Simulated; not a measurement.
Consider the ligand exchange at a Zn–I bond: `O[CH2][Zn][I]` + NH₃ → `[NH2][Zn][CH2]O` + HI.

Program: an electronic-structure code. Geometries: PBE0-D4/def2-TZVP. ΔE: electronic, gas phase. CCSD(T)/CBS is the MP2 limit (def2-TZVPP, def2-QZVPP) plus CCSD(T) − MP2 in def2-TZVPP, frozen cores. This one scheme is used for every species. DFT in def2-TZVPP. B3LYP here is the variant with VWN-RPA as its local correlation; programs differ in this. def2 core potentials past Kr. For I outer-core shells are correlated without core-valence functions, which leaves a few kJ/mol of doubt a bond. Scalar relativity is left out up to krypton. Each species was taken in one conformer, which may not be the lowest.

```json
{"level": "B3LYP", "ΔE (kJ/mol)": "144.6"}
{"level": "SCS-MP2/def2-QZVPP", "ΔE (kJ/mol)": "141.2"}
```

**Question.** What does CCSD(T)/CBS give? (Estimate.)

**Answer.** The calculation gave: +146.4 kJ/mol. The listed levels differ from it by -1.8, -5.2 kJ/mol.

Largest T1 diagnostic among the species: 0.014.

From BLYP to BHLYP (50 % exact exchange), in def2-TZVPP and without D4, ΔE moves by +14.5 kJ/mol. Leaving LDA and LC-ωPBE aside and taking each functional with its dispersion term where it has one, the values, not all of them listed here, spread over 18.0 kJ/mol, from CAM-B3LYP-D4 to BHLYP-D4. LDA lies −10.1 kJ/mol from PBE without D4. At CCSD(T), def2-SVP lies +3.9 kJ/mol from the extrapolated value and def2-TZVPP −11.2 kJ/mol.

CCSD(T)/CBS has its own doubt, a few kJ/mol and more with outer-core shells, so smaller differences from it don't rank the levels.

Wall-clock times of runs on species here (2 to 9 atoms): CCSD(T)/def2-SVP single point (2 runs), 0.35 to 0.51 s each on 2 threads; PBE0-D4/def2-TZVP vibrational analysis (4 runs), 3.6 to 83 s each on 2 to 4 threads. They ran on various AMD EPYC, Arm Neoverse and Intel Xeon processors (where recorded). Some hosts were shared, and the program was a development build.
